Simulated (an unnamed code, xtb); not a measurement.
One start relaxed at several levels (xtb for GFN2-xTB, else the unnamed code in def2-TZVP with def2 ECPs; the unnamed code runs restricted): SnH(SiH3)3, start shape: square planar, trans H/Si, Si/Si.

```xyz
14

Sn     0.6854    -0.1244    -0.1890
Si     0.5483     1.7863    -1.9429
H      0.9534     3.0636    -1.3145
H      1.4540     1.4846    -3.0739
H     -0.8406     1.9010    -2.4410
Si    -1.7809     0.3231     0.4912
H     -2.6811    -0.5057    -0.3413
H     -1.9706    -0.0237     1.9174
H     -2.0981     1.7540     0.2857
Si     0.8225    -2.0351     1.5648
H      0.4174    -3.3123     0.9364
H      2.2114    -2.1497     2.0629
H     -0.0832    -1.7334     2.6958
H      2.3624    -0.4286    -0.6516
```
Charge 0, spin multiplicity 1.

Bonds are judged by distance (1.2 times the sum of covalent radii, 1.32 for bridging hydrogen, 1.5 where pieces are held stiffly; atoms across a flat four-ring of two O, N, S or halogen bridges, and doubly bridged s-block atoms, are not joined).

```tsv
level	first stationary point	lowering from it (kcal/mol)	final structure	point group	Si–Sn bonds (Å)	Si–H bonds (Å)	Sn–H bonds (Å)	lowest mode (cm⁻¹)	rough cost (core-s, shared machine)
GFN2-xTB	minimum	0.0	same bonds, four-coordinate with largest angles of 117° and 117°	C3v	2.546 to 2.547	1.456 to 1.459	1.708	28	-
PBE	minimum	0.0	same bonds, tetrahedral	C3v	2.585	1.496 to 1.497	1.729	59	600
PBE0	minimum	0.0	same bonds, tetrahedral	C3v	[?]	[?]	[?]	58	800
```

### Question
Estimate the withheld PBE0 entries.

### Answer

- PBE0, Si–Sn bonds (Å): 2.568 to 2.569
- PBE0, Si–H bonds (Å): 1.487 to 1.488
- PBE0, Sn–H bonds (Å): 1.714
